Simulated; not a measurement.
System: sum formula NH4F, net charge 0, singlet state. 
Geometry from a B3LYP-D3(BJ)/def2-TZVP optimisation:
```
N
H 1 1.0140
H 1 1.0140 2 107.87
H 1 1.0140 2 107.87 3 -116.29
H 1 1.6757 2 111.02 3 121.86
F 5 0.9622 2 155.10 1 -180.00
```

Wanted: atomisation energy (electronic, to ground-state atoms); the coupled-cluster value holds the core correlation from cc-pwCVTZ, in kcal/mol. Correlated levels leave the core frozen unless marked. UHF or UKS for open shells. No spin-orbit coupling. No relativistic terms. Basis-set limits of correlation are two-point, X^-3; Hartree-Fock from the larger set.

Level to compare with: CCSD(T)/CBS(cc-pVTZ,cc-pVQZ) plus the core term, 452.5 kcal/mol. It is a level with limits of its own, and the differences hold the functionals' basis error too.

Question: Rank these functionals by how close they come to CCSD(T)/CBS(cc-pVTZ,cc-pVQZ), closest first: PBE0/def2-TZVPD; SVWN5/def2-TZVPD; B97M-V/def2-TZVPD; CAM-B3LYP/def2-TZVPD.

Answer: CAM-B3LYP/def2-TZVPD (range-separated hybrid, 452.9 kcal/mol, difference 0.4), B97M-V/def2-TZVPD (meta-GGA with VV10, 445.1 kcal/mol, difference -7.4), PBE0/def2-TZVPD (global hybrid, 443.5 kcal/mol, difference -9.0), SVWN5/def2-TZVPD (LDA, 516.5 kcal/mol, difference 64.0)
